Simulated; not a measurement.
The actinium ion Ac67+, configuration [Ar] 3d4. Calculated with a radial shooting solver on a logarithmic mesh with Libxc functionals: Dirac Kohn-Sham, exchange-only PBE, spin-unpolarised, spherical densities, finite nucleus; open shells fill j = l - 1/2 first; Fermi nuclear charge, rms radius 5.6697 fm.

Unscreened Slater integrals over Kohn-Sham orbitals (eV). Large and small components are both included. Empty in this configuration: 3d5/2.

F0(3d3/2,3d3/2): 187.06
F2(3d3/2,3d3/2): 95.754
F0(3d3/2,3p3/2): 169.34
F2(3d3/2,3p3/2): 78.996
G1(3d3/2,3p3/2): 79.476
G3(3d3/2,3p3/2): 53.830
F0(3d3/2,3p1/2): 179.89
G1(3d3/2,3p1/2): 97.155
F0(3d3/2,3s1/2): 173.09
G2(3d3/2,3s1/2): 67.964
F0(3d3/2,3d5/2): 183.81
F2(3d3/2,3d5/2): 94.616
G2(3d3/2,3d5/2): 91.804
G4(3d3/2,3d5/2): 59.417
F0(3p3/2,3p3/2): 159.18
F2(3p3/2,3p3/2): 78.754
F0(3p3/2,3p1/2): 167.19
G2(3p3/2,3p1/2): 77.993
F0(3p3/2,3s1/2): 161.90
G1(3p3/2,3s1/2): 104.17
F0(3p3/2,3d5/2): 166.98
F2(3p3/2,3d5/2): 79.455
G1(3p3/2,3d5/2): 81.888
G3(3p3/2,3d5/2): 55.506
F0(3p1/2,3p1/2): 177.23
F0(3p1/2,3s1/2): 170.48
G1(3p1/2,3s1/2): 104.34
F0(3p1/2,3d5/2): 177.01
G3(3p1/2,3d5/2): 63.147
F0(3s1/2,3s1/2): 165.18
F0(3s1/2,3d5/2): 170.62
G2(3s1/2,3d5/2): 69.335
F0(3d5/2,3d5/2): 180.79
F2(3d5/2,3d5/2): 93.751
F4(3d5/2,3d5/2): 60.721

The calculation behind this took 0.05 s on one thread (processor not recorded).
